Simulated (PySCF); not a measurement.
C₃H₉ClOSi.
SMILES: `CC(C)O[SiH2]Cl`

The closed-shell SCF was solved with PySCF and density fitting under several settings on one GFN2-xTB geometry (grid level 2 and gas phase unless stated).

| settings | basis functions | SCF cycles | E (Eh) | HOMO (eV) | LUMO (eV) | dipole (D) |
| --- | --- | --- | --- | --- | --- | --- |
| PBE0/pcSseg-1 | 161 | 12 | -944.1790 | -8.28 | 0.38 | 2.67 |
| PBE0/def2-SVPD | 206 | 12 | -943.8731 | -8.27 | 0.11 | 2.50 |

Problem. Estimate the rows for these settings: (1) B97-D/6-311+G(2d,p), start guess vsap, fitting basis def2-qzvpp-jkfit; (2) HF/def2-TZVP.

Solution. 
| settings | basis functions | SCF cycles | E (Eh) | HOMO (eV) | LUMO (eV) | dipole (D) |
| --- | --- | --- | --- | --- | --- | --- |
| B97-D/6-311+G(2d,p), start guess vsap, fitting basis def2-qzvpp-jkfit | 232 | 17 | -944.6930 | -6.80 | -0.68 | 2.38 |
| HF/def2-TZVP | 252 | 10 | -942.3384 | -11.82 | 3.28 | 2.56 |

Problem. Over all rows, what range does the HOMO–LUMO gap span?

Solution. From 6.12 eV (B97-D/6-311+G(2d,p), start guess vsap, fitting basis def2-qzvpp-jkfit) to 15.10 eV (HF/def2-TZVP). The functional of the narrowest has no exact exchange, that of the widest 100 % exact exchange.

Problem. And the dipole moment?

Solution. From 2.38 D (B97-D/6-311+G(2d,p), start guess vsap, fitting basis def2-qzvpp-jkfit) to 2.67 D (PBE0/pcSseg-1); the largest is 1.12 times the smallest, and the median is 2.53 D.

Problem. Compare two rows with the functional PBE0: PBE0/pcSseg-1 and PBE0/def2-SVPD. Which energy is lower, and by how much?

Solution. PBE0/pcSseg-1 (161 functions) lies 0.3059 Eh or 192 kcal/mol below PBE0/def2-SVPD (206 functions). The smaller set gives the lower energy; the two sets aren't nested, so the variational bound doesn't order them by size.

B97-D ran without the empirical dispersion term, which would shift the total energy alone. Cycle counts include a coarse-grid stage where the run had one. All basis functions are spherical, in the Pople sets too.

Shape of the structure used: `[CH3:1][CH:2]([CH3:3])[O:4][SiH2:5][Cl:6]`: C1–C2–O4–Si5 -141°, C2–O4–Si5–Cl6 180°.

One conformer stands for the species.

Wall times with 15 atoms in the input: HF/def2-TZVP NMR shielding, 30 s; TDDFT PBE0/def2-SVPD, 52 s; PBE0/pcSseg-1 NMR shielding, 55 s; TDDFT B97-D/6-311+G(2d,p), 93 s. They ran on one thread (processor not recorded). This isn't a like-for-like benchmark.
